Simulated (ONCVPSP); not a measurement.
Np (Z = 93), ONCV: configuration errors across variants

ONCVPSP 4.0.1 input, shortened (lines: element, Z, core and valence counts, functional; n l f; lmax; l rc ep ncon nbas qcut; lloc lpopt rc5 dvloc0; l nproj debl; icmod fcfact rcfact), PBEsol, fully relativistic:

```
  Np 93.00   13    5  -116133      upf
    1    0    2.00
    2    0    2.00
    2    1    6.00
    3    0    2.00
    3    1    6.00
    3    2   10.00
    4    0    2.00
    4    1    6.00
    4    2   10.00
    4    3   14.00
    5    0    2.00
    5    1    6.00
    5    2   10.00
    5    3    4.00
    6    0    2.00
    6    1    6.00
    6    2    1.00
    7    0    2.00
    3
    0    2.10    0.00    4    8    6.00
    1    2.45    0.00    3    6    6.70
    2    2.85    0.00    4    8    3.50
    3    1.80    0.00    4    9    8.00
    4    5    1.30    3.00
    0    2    3.10
    1    1    1.30
    2    2    0.70
    3    1    3.10
    0    0.00    0.00
```

Open shells are filled in proportion to 2j + 1.

All-electron excitation energies from the reference (eV): (1) 5f4 6s2 6p6 6d1 7s1 6.865; (2) 5f4 6s2 6p6 6d1 7s0 19.106; (3) 5f3 6s2 6p6 6d2 7s1 10.357.

3 further variants failed, have other tests or too few solved ones, and are left out.

A true bound ghost makes a file unfit for plane-wave use even where its test errors are small: the radial tests pick states by their node count and pass the ghost by.

Errors AE − PS in meV (a dash: test not solved or not reliable):

| change | (1) | (2) | (3) | bound ghosts | GHOST(+) flags above zero |
| --- | --- | --- | --- | --- | --- |
| base | -0.1 | -0.6 | +186 | s, p3/2 | d5/2 |
| s: rc 2.3 | -0.2 | -1.0 | +184 | s, p3/2 | d5/2 |
| s: rc 2.6 | -0.3 | -1.5 | +178 | s, p3/2 | d5/2 |
| s: rc 2.82 | -0.4 | -1.9 | +173 | s, p3/2 | d5/2 |
| s: rc 3.04 | -0.4 | -2.0 | +170 | s, p3/2 | d5/2 |

(1) Give the same row for: s: rc 2.12.

Answers

(1) -0.1, -0.7, +186; bound ghosts: s, p3/2; GHOST(+) flags above zero: d5/2.

Timing: 6 timed runs behind this needed 8.2 to 9.9 s of wall time each (median 8.6 s), on one thread (processor not recorded).
